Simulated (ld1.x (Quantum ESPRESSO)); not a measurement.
**Mo PAW: all-electron and pseudo phase curves**

molybdenum, PAW, made with ld1.x (Quantum ESPRESSO) 7.5 (Wu–Cohen, fully relativistic). Core [Kr], reference 4d5 5s1 5p0. Waves: 5s (bound): rcut 2.60, rcutus 3.05 bohr; 5s channel at 1.05 Ry: rcut 2.60, rcutus 3.05 bohr; 5p (bound, empty): rcut 3.30, rcutus 3.55 bohr; 5p channel at 1.35 Ry: rcut 3.30, rcutus 3.55 bohr; 4d (bound): rcut 1.85, rcutus 1.95 bohr; 4d channel at 0.5 Ry: rcut 1.85, rcutus 1.95 bohr. Local part: all-electron potential smoothed inside 2.60 bohr (lloc = -1). Core correction: Bessel-smoothed model core inside 1.30 bohr. Augmentation charge: PSQ, inside the norm-conserving radii.

Open shells are filled in proportion to 2j + 1 (rel_dist='average').

The phase is arctan(r·u′/u) with u = r·R(r), unwrapped; energies in Ry, scanned from -2 to 5 Ry. A pole is an energy at which the radial function vanishes at the test radius. The pseudo phase is shifted by a multiple of π to meet the all-electron one at the reference energy, and phase errors are pseudo minus all-electron; the curves can meet again beyond the range given. Levels narrower than the energy grid can be missing from the lists of poles.

Task: For each channel, where are the poles, and over which energies does the pseudopotential scatter like the atom?

Result:

| channel | radius (bohr) | reference energy (Ry) | poles, all-electron | poles, pseudo | unbroken range about the reference energy with phases within 0.05 rad | phase error 1 Ry above the reference energy (rad) |
| --- | --- | --- | --- | --- | --- | --- |
| s | 3.83 | -0.30 | 0.31, 4.07 | 0.31, 2.30, 4.12 | below 1.9 | -0.000 |
| p1/2 | 3.83 | -0.08 | 0.92, 4.82 | 0.92, 3.60 | below 2.3 | -0.000 |
| p3/2 | 3.83 | -0.07 | 0.99, 4.93 | 0.99, 3.54 | below 2.4 | -0.000 |
| d3/2 | 3.83 | -0.29 | -0.19, 2.28 | -0.19, 2.28 | below 4.0 | +0.000 |
| d5/2 | 3.83 | -0.27 | -0.17, 2.30 | -0.17, 2.30 | below 4.0 | +0.000 |

The ghost test of this file was not conclusive.

Phases in the p3/2 channel:

```json
{"E (Ry)": "-2.00", "all-electron": "1.372", "pseudo": "1.371"}
{"E (Ry)": "-1.52", "all-electron": "1.336", "pseudo": "1.335"}
{"E (Ry)": "-1.04", "all-electron": "1.272", "pseudo": "1.272"}
{"E (Ry)": "-0.56", "all-electron": "1.115", "pseudo": "1.114"}
{"E (Ry)": "-0.08", "all-electron": "0.225", "pseudo": "0.225"}
{"E (Ry)": "0.40", "all-electron": "-1.295", "pseudo": "-1.296"}
{"E (Ry)": "0.88", "all-electron": "-1.542", "pseudo": "-1.542"}
{"E (Ry)": "1.36", "all-electron": "-1.653", "pseudo": "-1.653"}
{"E (Ry)": "1.84", "all-electron": "-1.764", "pseudo": "-1.766"}
{"E (Ry)": "2.32", "all-electron": "-2.016", "pseudo": "-2.052"}
{"E (Ry)": "2.80", "all-electron": "-3.542", "pseudo": "-4.004"}
{"E (Ry)": "3.28", "all-electron": "-4.420", "pseudo": "-4.593"}
{"E (Ry)": "3.76", "all-electron": "-4.582", "pseudo": "-4.843"}
{"E (Ry)": "4.24", "all-electron": "-4.652", "pseudo": "-7.404"}
{"E (Ry)": "4.72", "all-electron": "-4.696", "pseudo": "-7.727"}
```

The calculation behind this took 2.1 s (wall time) on one thread (processor not recorded).
